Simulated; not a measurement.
Reactions of `CBN[SiH2]C`.

Computed with an electronic-structure code on PBE0-D4/def2-TZVP structures; ΔE is electronic, products minus reactants. CCSD(T)/CBS adds triple-zeta CCSD(T) − MP2 to the extrapolated MP2 energy (def2 sets, frozen cores). This one scheme is used for every species. DFT in def2-TZVPP. Triplets are unrestricted, without spin–orbit coupling. For Ge, Ti outer-core shells are correlated without core-valence functions, which leaves a few kJ/mol of doubt a bond. Scalar relativity is left out up to krypton. Each species was taken in one conformer, which may not be the lowest.

| reaction | ωB97X-V (kJ/mol) | CCSD/CBS(def2) (kJ/mol) | ωB97M-V (kJ/mol) | CCSD(T)/CBS(def2) (kJ/mol) |
| --- | --- | --- | --- | --- |
| `CBN[SiH2]C` + `[SH][Ti]([Cl])([Cl])[Cl]` → `C[SiH2][S][Ti]([Cl])([Cl])[Cl]` + `CBN` | -36 | -36 | -37 | -41 |
| `CBN[SiH2]C` → `CBNC` + `[SiH2]` | 358 | 349 | 348 | 353 |
| `CBN[SiH2]C` + `NCF` → `CBNCF` + `C[SiH2]N` | 4 | 2 | 4 | 3 |
| `CBN[SiH2]C` + `N[SiH3]` → `C[SiH2]N[SiH3]` + `CBN` | -17 | -17 | -17 | -16 |
| `CBN[SiH2]C` + `[SiH3]S` → `CBS[SiH3]` + `C[SiH2]N` | 46 | 46 | 47 | 44 |
| `CBN[SiH2]C` + `C[SiH2]F` → `C[SiH2]C[SiH2]F` + `CBN` | 37 | 40 | 36 | 38 |
| `CBN[SiH2]C` → `BN[SiH2]C` + `[CH2]` (triplet) | 490 | 469 | 484 | 480 |
| `CBN[SiH2]C` + `[OH][Ge]([F])([F])[F]` → `C[O][Ge]([F])([F])[F]` + `CBN[SiH3]` | 97 | 103 | 104 | 104 |
| `CBN[SiH2]C` → `BN(C)[SiH2]C` | 77 | 79 | 80 | 78 |
| `CBN[SiH2]C` + H₂ → `BN[SiH2]C` + CH₄ | -25 | -27 | -23 | -23 |

Largest T1 diagnostic: 0.026, for `[SH][Ti]([Cl])([Cl])[Cl]`, so its coupled-cluster energy is less sure.

Wall times of runs on species here (2 to 15 atoms): PBE0-D4/def2-TZVPP single point (23 runs), 0.05 to 24 s each on 2 to 4 threads, plus one NVIDIA H100 GPU for one of the runs; PBE0-D4/def2-TZVP vibrational analysis (20 runs), 0.15 s to 3.8 min each on 2 to 4 threads, plus one NVIDIA H100 GPU for one of the runs. They ran on various AMD EPYC, Arm Neoverse and Intel Xeon processors (where recorded). Some hosts and some GPUs were shared with other jobs. The program was a development build.
